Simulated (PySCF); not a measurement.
This PySCF input asks for the NMR shieldings of `C#C[Si@](C)(Br)C=O`, C₄H₅BrOSi; the geometry comes from GFN2-xTB.

```python
import basis_set_exchange as bse
import numpy as np
from pyscf import gto, dft
from pyscf.prop import nmr

atoms = """
C    -2.489669   -1.363814   -0.284020
C    -1.517770   -0.669319   -0.144388
Si   -0.049459    0.429943    0.068525
C     1.203393   -0.202099    1.333098
Br   -0.832046    2.442753    0.684295
C     0.720186    0.726719   -1.669658
O     1.594623    0.036498   -2.121019
H    -3.336905   -1.975699   -0.406236
H     2.013476    0.510264    1.477425
H     1.640667   -1.140096    1.002628
H     0.732864   -0.371382    2.298597
H     0.321837    1.575546   -2.265274
"""
names = dict.fromkeys(["C", "Si", "Br", "O", "H"], "pcSseg-1")
basis = {el: gto.basis.parse(bse.get_basis(n, elements=[el], fmt="nwchem")) for el, n in names.items()}
mol = gto.M(atom=atoms, basis=basis, charge=0, verbose=0)
mf = dft.RKS(mol, xc="PBE0")
mf.grids.level = 2
mf.grids.alignment = dft.numint.BLKSIZE   # the property module wants whole blocks of grid points
mf.conv_tol = 1e-9
mf.kernel()

calc = nmr.RKS(mf)   # GIAO
C = mf.mo_coeff
Co = C[:, mf.mo_occ > 0]
resp = mf.gen_response(singlet=True, hermi=2)
def vind(x):   # induced exchange potential for any number of trial vectors
    d = np.einsum("pi,xij,qj->xpq", C, 2 * x.reshape(-1, C.shape[1], Co.shape[1]), Co, optimize=True)
    return np.einsum("xpq,pi,qj->xij", resp(d - d.transpose(0, 2, 1)), C, Co, optimize=True).ravel()
mo1, _ = nmr.rhf.solve_mo1(calc, with_cphf=vind)
sigma = calc.kernel(mo1)
for i, s in enumerate(sigma):   # ppm
    w = np.linalg.eigvalsh((s + s.T) / 2)
    print("%2d %-2s iso %8.1f  s11 %8.1f  s22 %8.1f  s33 %8.1f" % (i, mol.atom_pure_symbol(i), w.mean(), *w))
```

Question: What are the results?

Answer: 
```
 0 C  iso     78.8  s11     -2.9  s22      1.7  s33    237.5
 1 C  iso    100.6  s11     -0.8  s22     11.6  s33    291.1
 2 Si iso    377.8  s11    303.5  s22    377.1  s33    452.8
 3 C  iso    184.7  s11    174.2  s22    184.2  s33    195.7
 4 Br iso   2617.4  s11   2419.3  s22   2558.9  s33   2874.1
 5 C  iso    -52.2  s11   -145.7  s22    -88.5  s33     77.6
 6 O  iso   -576.5  s11  -1579.2  s22   -543.6  s33    393.4
 7 H  iso     29.4  s11     24.4  s22     24.6  s33     39.2
 8 H  iso     31.2  s11     26.5  s22     29.2  s33     37.9
 9 H  iso     30.9  s11     26.2  s22     27.5  s33     39.1
10 H  iso     30.9  s11     26.7  s22     29.1  s33     36.9
11 H  iso     20.0  s11     14.8  s22     19.9  s33     25.4
```

These numbers come from an equivalent density-fitted implementation of the same equations, which agrees with the script to about 0.01 ppm for H and up to a few tenths of a ppm for heavy atoms, so last digits may differ.

Relativistic effects, spin–orbit coupling among them, are left out; they matter for Br and for the light atoms bonded to it.

Size and cost of the density-fitted run: 175 basis functions, 60 s wall time on 1 thread of an Arm Neoverse N1, shared host; peak memory 0.77 GiB.
